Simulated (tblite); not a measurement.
C3H12BNS.
Numbering: `[CH3:1][CH2:2][NH2+:3][BH2-:4][S:5][CH3:6]` (hydrogens: H7, H8, H9 on C1; H10, H11 on C2; H12, H13 on N3; H14, H15 on B4; H16, H17, H18 on C6)

Computed with GFN2-xTB (tblite), gas phase: L-BFGS steps from a force-field or distance-geometry start until the largest atomic force falls under 0.01 eV/Å.

At the end of the run (lengths in Å): N3–B4 1.648, C6–H16 1.085, N3–H12 1.018, N3–H13 1.019, C1–H9 1.089, C2–H10 1.093, C1–H8 1.089, C1–C2–N3 112.0°, B4–S5–C6 101.2°, N3–B4–S5 105.1°, C2–N3–B4 114.3°, C1–C2–N3–B4 172°, C2–N3–B4–S5 -64°, N3–B4–S5–C6 -82°, H7–C1–C2–N3 180°, H10–C2–C1–H7 -60°.

Question: These geometries were met on the way; a selection of coordinates is given. Order them by energy above the end point, lowest first.
A. N3–B4 1.647, C6–H16 1.085, N3–H12 1.016, N3–H13 1.018, C1–H9 1.089, C2–H10 1.092, C1–H8 1.085, C1–C2–N3 113.0°, B4–S5–C6 99.6°, N3–B4–S5 103.4°, C2–N3–B4 115.6°, C1–C2–N3–B4 155°, C2–N3–B4–S5 -74°, N3–B4–S5–C6 -74°, H7–C1–C2–N3 143°, H10–C2–C1–H7 -97°
B. N3–B4 1.502, C6–H16 1.132, N3–H12 1.060, N3–H13 1.051, C1–H9 1.116, C2–H10 1.119, C1–H8 1.112, C1–C2–N3 106.0°, B4–S5–C6 105.6°, N3–B4–S5 108.9°, C2–N3–B4 113.6°, C1–C2–N3–B4 153°, C2–N3–B4–S5 -82°, N3–B4–S5–C6 -67°, H7–C1–C2–N3 132°, H10–C2–C1–H7 -106°
C. N3–B4 1.601, C6–H16 1.082, N3–H12 1.012, N3–H13 1.018, C1–H9 1.091, C2–H10 1.095, C1–H8 1.084, C1–C2–N3 104.8°, B4–S5–C6 105.1°, N3–B4–S5 106.9°, C2–N3–B4 113.6°, C1–C2–N3–B4 153°, C2–N3–B4–S5 -80°, N3–B4–S5–C6 -70°, H7–C1–C2–N3 132°, H10–C2–C1–H7 -107°
D. N3–B4 1.640, C6–H16 1.086, N3–H12 1.016, N3–H13 1.019, C1–H9 1.094, C2–H10 1.093, C1–H8 1.088, C1–C2–N3 111.6°, B4–S5–C6 98.7°, N3–B4–S5 102.5°, C2–N3–B4 112.3°, C1–C2–N3–B4 160°, C2–N3–B4–S5 -74°, N3–B4–S5–C6 -75°, H7–C1–C2–N3 160°, H10–C2–C1–H7 -83°
E. N3–B4 1.635, C6–H16 1.088, N3–H12 1.016, N3–H13 1.018, C1–H9 1.093, C2–H10 1.092, C1–H8 1.090, C1–C2–N3 109.1°, B4–S5–C6 103.0°, N3–B4–S5 104.3°, C2–N3–B4 117.9°, C1–C2–N3–B4 152°, C2–N3–B4–S5 -77°, N3–B4–S5–C6 -73°, H7–C1–C2–N3 135°, H10–C2–C1–H7 -107°

Answer: D (0.080 eV), A (0.134 eV), E (0.218 eV), C (0.375 eV), B (0.684 eV).

```json
{"step": "37", "E above end (eV)": "0.080", "rms distance from the end, all atoms (Å)": "0.339", "largest force (eV/Å)": "0.173", "rms shift of all bonds from the end (Å)": "0.004"}
{"step": "23", "E above end (eV)": "0.134", "rms distance from the end, all atoms (Å)": "0.461", "largest force (eV/Å)": "0.145", "rms shift of all bonds from the end (Å)": "0.003"}
{"step": "7", "E above end (eV)": "0.218", "rms distance from the end, all atoms (Å)": "0.524", "largest force (eV/Å)": "0.293", "rms shift of all bonds from the end (Å)": "0.006"}
{"step": "2", "E above end (eV)": "0.375", "rms distance from the end, all atoms (Å)": "0.537", "largest force (eV/Å)": "0.673", "rms shift of all bonds from the end (Å)": "0.014"}
{"step": "0", "E above end (eV)": "0.684", "rms distance from the end, all atoms (Å)": "0.544", "largest force (eV/Å)": "2.445", "rms shift of all bonds from the end (Å)": "0.042"}
```

Rows stand in the order of the answer.

The GFN2-xTB geometry optimisation behind this (18 atoms in its input) took 0.89 s of wall time on one thread of Arm Neoverse N1, with a peak memory of 0.18 GiB. The host was shared with other jobs, which can slow a run.
